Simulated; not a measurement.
Program: an electronic-structure code. Geometries: PBE0-D4/def2-TZVP. ΔE: electronic, gas phase. CBS: MP2 limit from def2 TZ/QZ plus the TZ coupled-cluster correction, frozen cores. DFT in def2-TZVPP. For Ge outer-core shells are correlated without core-valence functions, which leaves a few kJ/mol of doubt a bond. Scalar relativity is left out up to krypton. One conformer a species, not always the lowest.

Consider the isomerisation: `C[O][GeH2][C]#N` → `C=[N][GeH]1[CH2][O]1`.

```json
{"level": "r2SCAN-D4", "ΔE (eV)": "1.26"}
{"level": "MP2/def2-QZVPP", "ΔE (eV)": "1.52"}
```

Q: What does CCSD(T)/CBS give? (Estimate.)

A: The calculation gave: +1.44 eV. The listed levels differ from it by -0.18, 0.08 eV.

Largest T1 diagnostic among the species: 0.015.

The D4 term adds −0.04 eV with B3LYP and −0.02 eV with PBE0; it sums over pairs of atoms, weighted by their polarisabilities, and B3LYP, whose exchange is more repulsive, gets the larger term. In def2-TZVPP, CCSD(T) changes the Hartree–Fock value by −0.51 eV (the triples alone add −0.09 eV) and MP2 changes it by −0.47 eV.

B3LYP here is the variant with VWN-RPA as its local correlation; programs differ in this.

CCSD(T)/CBS has its own doubt, a few kJ/mol and more with outer-core shells, so smaller differences from it don't rank the levels.

Wall times of runs on species here (10 atoms): PBE0-D4/def2-TZVPP single point (2 runs), 2 to 2.5 s each; MP2/def2-QZVPP single point (2 runs), 18 to 19 s each; PBE0-D4/def2-TZVP relaxation (2 runs), 18 to 28 s each; PBE0-D4/def2-TZVP vibrational analysis, 2.3 min. They ran on 4 threads of Intel Xeon Platinum 8488C (where recorded). Some hosts were shared, so the times are rough. The program was a development build.
